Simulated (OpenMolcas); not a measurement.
# Mo3+: moving the ligands

Mo3+ with 6 ligands (hydrogen cyanide (N-bound)) in tetragonal octahedral coordination (D4h) at 1.95 Å, the axial distance 2.165 Å. Ligand basis ANO-RCC-VDZP.

```yaml
Program: OpenMolcas
Method: "SS-CASPT2, IPEA 0.25 Eh, imaginary shift 0.1 Eh (closed shells correlated: 4s 4p and the ligand valence shells)"
Basis: ANO-RCC-VDZP [6s5p3d1f]
Scalar_Hamiltonian: DKH2, point nucleus
Active_space: 3 electrons in 5 orbitals (4d)
State_averaging: 2S+1 = 4 even, 10 roots; 2S+1 = 2 even, 40 roots
Spin-orbit_coupling: state interaction with AMFI integrals over the reference wave functions
```

Runs around this geometry, states (labels of D4, the rotations of D4h). Energies in cm-1 above the lowest state or level, χT in cm3 K/mol.

```csv
R (Å),Axial / equatorial distance,Ground state,First state of that spin,First gap with spin-orbit (degeneracies),χT at 300 K,First state of another spin
1.95,1.11,2S+1 = 4,4E 36930,"0 (2, 2)",1.822,2S+1 = 2: 8160
2.2,1.11,2S+1 = 4,4E 19000,"4 (2, 2)",1.751,2S+1 = 2: 10670
2.07,1.221,2S+1 = 4,4E 18210,"5 (2, 2)",1.767,2S+1 = 2: 9870
```

Taking the first state of the same spin as R^-n, n = -ln(19000 / 36930) / ln(2.2 / 1.95) = 5.5 between the shortest and longest distance.

Over all roots computed the reference weight is 0.56 to 0.57 in R = 1.95 in ratio = 1.11, 0.57 to 0.58 in R = 2.2 in ratio = 1.11, 0.57 in R = 2.07 in ratio = 1.221; a low but even weight reflects the number of correlated electrons. Ligand-to-metal charge-transfer states are missing. With no ligand orbital active B as a rule stays too high, so bands that hang on it stand too high and its fall with covalency is understated. With one d shell and no ligand orbital active, 10Dq can be off by a tenth or more. No π* orbital is active, which lowers the field, and the bond length is a model value, so 10Dq can be off either way by tens of per cent, and charge-transfer states below the high d-d states are missing. The least metal-like active orbital is 75 % on the metal (Löwdin) and no ligand orbital is active, so the numbers are rough (holds for R = 1.95, ratio = 1.11). The least metal-like active orbital is 82 % on the metal (Löwdin) and no ligand orbital is active, so the numbers are rough (holds for R = 2.2, ratio = 1.11). The least metal-like active orbital is 79 % on the metal (Löwdin) and no ligand orbital is active, so the numbers are rough (holds for R = 2.07, ratio = 1.221). No measured value stands beside these numbers; the geometry is a model, was not optimised and need not be the one that this ion takes.

A state without a sure symmetry label is named by its multiplicity alone.

Cost: 3 timed runs behind this (inputs of 19 atoms) needed 10 to 12 min of wall time each, on one thread of Arm Neoverse V2. Launch command: `OMP_NUM_THREADS=1 MOLCAS_MEM=2457 MOLCAS_PROJECT=a pymolcas a.inp > a.log`. The hosts were shared with other jobs.
